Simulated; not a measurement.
Results of a calculation; reference values are marked as such.
Species: Hs3+. Configuration: [Rn] 5f14 6d4 7s1 (the NIST ground configuration).

Level of theory: Dirac Kohn-Sham, PBE, spin-unpolarised, spherical densities, finite nucleus; open shells fill j = l - 1/2 first; Fermi nuclear charge, rms radius 5.97 fm (estimated from 0.836 A^(1/3) + 0.57 fm) (a radial shooting solver on a logarithmic mesh with Libxc functionals).

Energy parts (eV):
| part | energy |
|---|---|
| total | -1166261.84 |
| kinetic | 1601206.21 |
| electron-nucleus | -3167854.60 |
| Hartree | 418122.52 |
| exchange-correlation | -17735.97 |

Orbitals (lengths in bohr, moments of r in powers of bohr):
| orbital | occ. | eigenvalue (eV) | <r> |
|---|---|---|---|
| 1s1/2 | 2 | -173503.7 | 0.01052 |
| 2s1/2 | 2 | -34652.91 | 0.04319 |
| 2p1/2 | 2 | -33704.10 | 0.03386 |
| 2p3/2 | 4 | -24872.18 | 0.04655 |
| 3s1/2 | 2 | -9203.874 | 0.1139 |
| 3p1/2 | 2 | -8745.146 | 0.1056 |
| 3p3/2 | 4 | -6627.951 | 0.1282 |
| 3d3/2 | 4 | -5908.123 | 0.1095 |
| 3d5/2 | 6 | -5529.845 | 0.1158 |
| 4s1/2 | 2 | -2589.352 | 0.2447 |
| 4p1/2 | 2 | -2367.897 | 0.2404 |
| 4p3/2 | 4 | -1773.831 | 0.2822 |
| 4d3/2 | 4 | -1427.765 | 0.2741 |
| 4d5/2 | 6 | -1328.149 | 0.2855 |
| 4f5/2 | 6 | -872.9416 | 0.2655 |
| 4f7/2 | 8 | -844.1027 | 0.2708 |
| 5s1/2 | 2 | -664.0453 | 0.4883 |
| 5p1/2 | 2 | -567.4174 | 0.4981 |
| 5p3/2 | 4 | -402.8532 | 0.5824 |
| 5d3/2 | 4 | -261.8650 | 0.6225 |
| 5d5/2 | 6 | -238.1105 | 0.6490 |
| 5f5/2 | 6 | -75.5857 | 0.7920 |
| 5f7/2 | 8 | -71.0886 | 0.8123 |
| 6s1/2 | 2 | -134.4714 | 1.027 |
| 6p1/2 | 2 | -101.9129 | 1.109 |
| 6p3/2 | 4 | -71.0835 | 1.347 |
| 6d3/2 | 4 | -34.8857 | 1.765 |
| 6d5/2 | 0 | -32.4251 | 1.864 |
| 7s1/2 | 1 | -32.9918 | 2.396 |
| 7p1/2 | 0 | -25.3502 | 2.746 |
| 7p3/2 | 0 | -20.7897 | 3.244 |

The highest occupied level is 7s1/2 at -32.992 eV. For comparison, the ionisation energy in NIST's Atomic Spectra Database is 37.7 eV (semi-empirical). In exact Kohn-Sham theory the highest level is minus the ionisation energy, but local and semilocal functionals leave it too shallow, through self-interaction and a potential that decays too fast; potentials with the right tail come closer.

Beside tabulated values, note that spin-unpolarised runs miss the spin-polarisation part of the exchange energy of open shells.

The run behind this needed 0.25 s on one thread (processor not recorded).
